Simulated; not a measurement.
PBE against PBE0 for [MoF5]+ (SMILES [F][Mo+]([F])([F])([F])[F]). Each level is taken at its own relaxed geometries (where no basis is named, def2-TZVP with def2 ECPs; DFT functionals carry a dispersion term only where D3 is named).

The structure compared is the lowest at PBE0 among those that both levels reach and that pass the checks made (modes over 15 cm⁻¹, clear bonding, no singlet with degenerate open orbitals and, where defined, T1 under 0.022 for singlets or 0.03 for open shells and <S²> within 0.1 of the pure value). Its geometry at PBE0:

```xyz
6

Mo     0.0004    -0.0001    -0.0004
F      1.1916    -0.7253     1.1155
F     -1.1951     0.7258    -1.1112
F      0.2034     1.5525     0.7936
F      1.0173    -0.4243    -1.3670
F     -1.2176    -1.1287     0.5697
```
Charge +1, spin multiplicity 1.

```
quantity                                                PBE  r2SCAN  B3LYP (VWN5)   PBE0  PBE − PBE0
----------------------------------------------------  -----  ------  ------------  -----  ----------
mean F–Mo bond of the singlet (Å)                     1.795   1.780         1.782  1.768      +0.027
highest mode of the singlet (cm⁻¹)                      803     836           830    852         -49
harmonic zero-point energy of the singlet (kcal/mol)   7.70    7.97          7.97   8.15       -0.45
```

From some starts the two end differently, for example:
- multiplicity 3: PBE gives same bonds, five-coordinate with largest angles of 133° and 133° (C4v minimum); PBE0 gives same bonds, five-coordinate with largest angles of 180° and 128° (Cs minimum, +72.1 kcal/mol above the structure compared).

Open shells are unrestricted. Singlets are unrestricted at PBE, r2SCAN, B3LYP (VWN5), PBE0. Only some starts were tried; other isomers or loose complexes may lie lower. Modes are matched by rank, not by symmetry. The multiplicity alone is fixed; the levels may sit in different spatial states. 

PBE0 is itself an approximate functional, so these are differences between two approximations. Differences are taken before rounding.
Like structures have the same bonds, angles within 12° and torsions within 30°; open shells and d-metal species must also agree within 0.045 Å and 12 % in the top mode, and such a diatomic may not be both longer by over 0.015 Å and stiffer by over 3 % at one level, to screen out the grossest mismatches of electronic state.
Spin–orbit coupling is left out, which matters for heavy atoms.
Bonds are judged by distance (1.2 times the sum of covalent radii, 1.32 for bridging hydrogen, 1.5 where pieces are held stiffly; atoms across a flat four-ring of two O, N, S or halogen bridges, and doubly bridged s-block atoms, are not joined).
